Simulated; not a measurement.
A set of 12 reactions (ligand exchange), with CCSD(T)/CBS values in kJ/mol:

```csv
reaction,ΔE
`[CH3][InH][S][SiH3]` + `C=C(O)S` → `C=C(O)S[SiH3]` + `[CH3][InH][SH]`,8.1
`CC[SiH](F)S` + HBr → `CC[SiH](F)Br` + H₂S,-38.9
`B[Si](C)(C)S` + H–F → `C[Si](C)(F)S` + BH₃,-143.3
`Cl[SiH2][CH2][GeH3]` + `N[SiH2][SiH3]` → `[SiH3][SiH2][NH][GeH3]` + `C[SiH2]Cl`,-17.3
`[CH3][In]([CH3])[O][SiH3]` + `N=C(O)[SiH3]` → `N=C([SiH3])O[SiH3]` + `[CH3][In]([CH3])[OH]`,29.6
`C[N]=[W](=[O])([OH])[OH]` + H–F → `C[N]=[W](=[O])([OH])[F]` + H₂O,-24.5
`CCOC[SiH3]` + `[NH2][Zn][OH]` → `[NH2][Zn][O][SiH3]` + `CCOC`,-129.7
`C[SiH](S)Br` + CH₃SH → `CS[SiH](C)S` + HBr,33.7
`C[B]([GaH2])BF` + `COBO` → `COB[O][GaH2]` + `CBBF`,-89.2
`S[CH2][Al]([SH])[Cl]` + HCl → `[SH][Al]([Cl])[Cl]` + CH₃SH,-146.6
`O[SiH2][SiH](O)O` + NH₃ → `N[SiH](O)[SiH2]O` + H₂O,39.8
`CCO[Si](C)(C)C` + H–F → `C[Si](C)(C)F` + `CCO`,-44.7
```

Program: an electronic-structure code. Geometries: PBE0-D4/def2-TZVP. ΔE: electronic, gas phase. CBS: MP2 limit from def2 TZ/QZ plus the TZ coupled-cluster correction, frozen cores. This one scheme is used for every species. DFT in def2-TZVPP. Elements past krypton have def2 core potentials. For Br, Ga, Ge, In, W outer-core shells are correlated without core-valence functions, which leaves a few kJ/mol of doubt a bond. Scalar relativity is left out up to krypton. Each species was taken in one conformer, which may not be the lowest. Close contacts that the SMILES don't draw, and that count in the energies: S···B 2.08 Å in `B[Si](C)(C)S`; Ga···O 2.19 Å in `COB[O][GaH2]`; Al···S 2.54 Å in `S[CH2][Al]([SH])[Cl]`.

Problem. Give the mean, mean absolute and largest difference (level minus CCSD(T)/CBS, kJ/mol) for: PBE-D4, PBE0-D4, ωB97M-V, PBE, r2SCAN, PBE0, HF/def2-TZVPP, MP2/def2-TZVPP, SCS-MP2/def2-TZVPP, CCSD/def2-TZVPP, CCSD(T)/def2-TZVPP, MP2/def2-QZVPP, SCS-MP2/def2-QZVPP, HF/CBS(def2). (Best estimate.)

Solution. The calculation gave: 
```json
{"level": "PBE-D4", "mean": "6.7", "mean absolute": "10.8", "largest": "44.6"}
{"level": "PBE0-D4", "mean": "4.1", "mean absolute": "6.3", "largest": "28.4"}
{"level": "ωB97M-V", "mean": "-0.9", "mean absolute": "2.2", "largest": "-6.0"}
{"level": "PBE", "mean": "5.6", "mean absolute": "10.2", "largest": "39.7"}
{"level": "r2SCAN", "mean": "0.2", "mean absolute": "4.2", "largest": "-11.4"}
{"level": "PBE0", "mean": "3.0", "mean absolute": "6.0", "largest": "24.1"}
{"level": "HF/def2-TZVPP", "mean": "-14.3", "mean absolute": "20.4", "largest": "-84.1"}
{"level": "MP2/def2-TZVPP", "mean": "-0.5", "mean absolute": "2.9", "largest": "-11.2"}
{"level": "SCS-MP2/def2-TZVPP", "mean": "-3.5", "mean absolute": "4.6", "largest": "-14.3"}
{"level": "CCSD/def2-TZVPP", "mean": "-2.3", "mean absolute": "3.6", "largest": "-12.6"}
{"level": "CCSD(T)/def2-TZVPP", "mean": "-0.4", "mean absolute": "2.0", "largest": "-6.0"}
{"level": "MP2/def2-QZVPP", "mean": "-0.4", "mean absolute": "1.9", "largest": "-8.0"}
{"level": "SCS-MP2/def2-QZVPP", "mean": "-3.5", "mean absolute": "4.5", "largest": "-14.5"}
{"level": "HF/CBS(def2)", "mean": "-14.9", "mean absolute": "21.2", "largest": "-87.0"}
```

The largest T1 diagnostic in the set is 0.021, for `C[N]=[W](=[O])([OH])[OH]` (customary mark 0.02).

CCSD(T)/CBS is a level of theory with its own doubt, and the functionals carry their triple-zeta basis error, so these figures describe this set and don't rank the functionals.

Wall-clock times of runs on species here (2 to 21 atoms): PBE-D4/def2-TZVPP single point (43 runs), 0.2 to 6 s each on 2 to 4 threads, plus one NVIDIA H100 GPU for 2 of the runs; CCSD(T)/def2-QZVPP single point (9 runs), 0.75 to 20 s each on 2 to 4 threads, plus one NVIDIA H100 GPU for one of the runs; B97M-V/def2-TZVPP single point (41 runs), 0.45 to 16 s each on 2 to 4 threads, plus one NVIDIA H100 GPU for 2 of the runs; MP2/def2-QZVPP single point (32 runs), 4.8 to 48 s each on 2 to 4 threads, plus one NVIDIA H100 GPU for 3 of the runs; PBE0-D4/def2-TZVP relaxation (43 runs), 0.6 s to 2.8 min each on 2 to 4 threads, plus one NVIDIA H100 GPU for 3 of the runs; PBE0-D4/def2-TZVP vibrational analysis (39 runs), 0.8 s to 5.2 min each on 2 to 4 threads, plus one NVIDIA H100 GPU for one of the runs. They ran on various AMD EPYC, Arm Neoverse and Intel Xeon processors (where recorded). Some hosts and some GPUs were shared, so the times are rough. The program was a development build.
